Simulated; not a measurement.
Consider the substitution at a C–O bond: `C=C[O][AlH2]` + H–F → `C=CF` + `[OH][AlH2]`.

Calculated with an electronic-structure code (gas phase, PBE0-D4/def2-TZVP geometries, no zero-point term in ΔE). CBS: MP2 limit from def2 TZ/QZ plus the TZ coupled-cluster correction, frozen cores. This one scheme is used for every species. DFT in def2-TZVPP. Each species was taken in one conformer, which may not be the lowest.

Task: Is it downhill or uphill in electronic energy at CCSD(T)/CBS, and by how much? (An estimate is asked.)

Result: The calculation gave: Uphill: ΔE = +2.9 kcal/mol.

Task: What do these levels give: LDA (SPW92), revPBE-D4, BLYP-D4, r2SCAN0-D4, B2PLYP, BHLYP, CAM-B3LYP, HF/def2-TZVPP, CCSD(T)/def2-TZVPP, MP2/def2-QZVPP, HF/CBS(def2), CCSD/CBS(def2)? (Best estimate.)

Result: The calculation gave: LDA (SPW92) 2.2, revPBE-D4 2.5, BLYP-D4 1.5, r2SCAN0-D4 2.0, B2PLYP 1.5, BHLYP 1.0, CAM-B3LYP 0.4, HF/def2-TZVPP 0.6, CCSD(T)/def2-TZVPP 2.5, MP2/def2-QZVPP 4.0, HF/CBS(def2) 0.7, CCSD/CBS(def2) 2.6 kcal/mol.

Largest T1 diagnostic among the species: 0.013.

Leaving LDA and LC-ωPBE aside and taking each functional with its dispersion term where it has one, the values, not all of them listed here, spread over 2.2 kcal/mol, from B97M-V to PBE-QIDH. LDA lies +1.4 kcal/mol from PBE without D4. The D4 term adds +1.5 kcal/mol with B3LYP and +0.8 kcal/mol with PBE0; it sums over pairs of atoms, weighted by their polarisabilities, and B3LYP, whose exchange is more repulsive, gets the larger term. From PBE to PBE0 (25 % exact exchange), in def2-TZVPP and without D4, ΔE moves by +0.8 kcal/mol.

B3LYP here is the variant with VWN-RPA as its local correlation; programs differ in this.

Wall times of runs on species here (2 to 9 atoms): revPBE-D4/def2-TZVPP single point (4 runs), 0.15 to 2.3 s each; PBE0-D4/def2-TZVPP single point (4 runs), 0.15 to 3.2 s each; r2SCAN0-D4/def2-TZVPP single point (4 runs), 0.45 to 6 s each; PBE0-D4/def2-TZVP relaxation (4 runs), 0.76 to 37 s each; MP2/def2-QZVPP single point (2 runs), 5.5 to 22 s each; PBE0-D4/def2-TZVP vibrational analysis (4 runs), 1.2 s to 2.1 min each. They ran on 2 threads of Arm Neoverse V1 (where recorded). Some hosts were shared, and the program was a development build.
